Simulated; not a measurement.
`[SiH3]C1([SiH3])[SiH2]S1`. The species carries charge 0 and has multiplicity 1.

Z-matrix (Å, degrees):
```
Si
C 1 1.864
H 1 1.489 2 109.6
H 1 1.486 2 109.5 3 120.1
H 1 1.486 2 110.1 3 -119.7
Si 2 1.864 1 119.4 3 55.7
Si 2 1.842 1 117.7 3 -98.3
S 2 1.900 1 110.9 3 -173.4
H 6 1.486 2 109.5 1 -175.8
H 6 1.489 2 109.6 1 -55.7
H 6 1.486 2 110.1 1 64.0
H 7 1.478 2 118.8 1 150.2
H 7 1.478 2 118.8 1 4.2
```

Give the diagnostics of a CCSD(T)/def2-TZVPP run (frozen core). (Estimate.)

The program gave: T1 = 0.0130, largest single amplitude 0.022, largest double 0.024, (T) share of the correlation energy 4.4 %, 9 CCSD cycles. The RHF solution is stable towards an unrestricted one. T1 lies under the customary mark of 0.02 for closed shells.
